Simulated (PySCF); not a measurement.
Compound: C2H12GaNSi2.
SMILES: `[GaH2][N]([SiH2]CC)[SiH3]`

The closed-shell SCF was solved with PySCF and density fitting under several settings on one GFN2-xTB geometry (grid level 2 and gas phase unless stated).

```json
{"settings": "PBE0/pcSseg-1", "basis functions": "200", "SCF cycles": "12", "E (Eh)": "-2641.1604", "HOMO (eV)": "-7.37", "LUMO (eV)": "-1.13", "dipole (D)": "1.05"}
{"settings": "PBE0/def2-SVPD", "basis functions": "242", "SCF cycles": "12", "E (Eh)": "-2640.8831", "HOMO (eV)": "-7.34", "LUMO (eV)": "-1.16", "dipole (D)": "1.15"}
{"settings": "PBE0/pcSseg-0, energy threshold 1e-07 Eh", "basis functions": "102", "SCF cycles": "8", "E (Eh)": "-2638.1743", "HOMO (eV)": "-7.25", "LUMO (eV)": "-0.99", "dipole (D)": "1.00"}
{"settings": "HSE06/6-311G**, energy threshold 1e-06 Eh", "basis functions": "222", "SCF cycles": "9", "E (Eh)": "-2641.4485", "HOMO (eV)": "-6.90", "LUMO (eV)": "-1.53", "dipole (D)": "1.08"}
{"settings": "mPW1PW91/pcSseg-1", "basis functions": "200", "SCF cycles": "11", "E (Eh)": "-2641.9803", "HOMO (eV)": "-7.40", "LUMO (eV)": "-1.11", "dipole (D)": "1.03"}
```

**Question.** Estimate the rows for these settings: (1) PBE0/pcseg-1, start guess atom, energy threshold 1e-08 Eh; (2) B3LYP/pcseg-1, IEF-PCM acetone, fitting basis def2-universal-jkfit.

**Answer.** 
```json
{"settings": "PBE0/pcseg-1, start guess atom, energy threshold 1e-08 Eh", "basis functions": "165", "SCF cycles": "10", "E (Eh)": "-2641.1251", "HOMO (eV)": "-7.36", "LUMO (eV)": "-1.13", "dipole (D)": "1.05"}
{"settings": "B3LYP/pcseg-1, IEF-PCM acetone, fitting basis def2-universal-jkfit", "basis functions": "165", "SCF cycles": "10", "E (Eh)": "-2641.9086", "HOMO (eV)": "-6.98", "LUMO (eV)": "-1.06", "dipole (D)": "1.32"}
```

**Question.** Over all rows, what range does the HOMO–LUMO gap span?

**Answer.** From 5.37 eV (HSE06/6-311G**, energy threshold 1e-06 Eh) to 6.29 eV (mPW1PW91/pcSseg-1). The functional of the narrowest has 25 % exact exchange at short range alone, that of the widest 25 % exact exchange.

**Question.** And the dipole moment?

**Answer.** From 1.00 D (PBE0/pcSseg-0, energy threshold 1e-07 Eh) to 1.32 D (B3LYP/pcseg-1, IEF-PCM acetone, fitting basis def2-universal-jkfit); the largest is 1.32 times the smallest, and the median is 1.05 D.

**Question.** Compare two rows with the functional PBE0: PBE0/pcSseg-0, energy threshold 1e-07 Eh and PBE0/def2-SVPD. Which energy is lower, and by how much?

**Answer.** PBE0/def2-SVPD (242 functions) lies 2.7088 Eh or 1700 kcal/mol below PBE0/pcSseg-0, energy threshold 1e-07 Eh (102 functions).

Cycle counts include a coarse-grid stage where the run had one. All basis functions are spherical, in the Pople sets too. The structure is a single GFN2-xTB conformer; no vibrational corrections.

The values belong to the conformer `[CH3:1][CH2:2][SiH2:3][N:4]([SiH3:5])[GaH2:6]`: C1–C2–Si3–N4 -48°, C2–Si3–N4–Si5 -107°.

Wall times with 18 atoms in the input: PBE0/pcSseg-0 indirect spin-spin coupling, 21 s; PBE0/pcseg-1 NMR shielding, 23 s; mPW1PW91/pcSseg-1 NMR shielding, 28 s; PBE0/pcSseg-1 NMR shielding, 29 s; B3LYP/pcseg-1 indirect spin-spin coupling, 50 s; TDDFT PBE0/def2-SVPD, 60 s; HSE06/6-311G** indirect spin-spin coupling, 1.8 min. They ran on one thread of Arm Neoverse V2 (where recorded). Each time covers all that its run computed. Some hosts were shared with other jobs, which can slow a run.
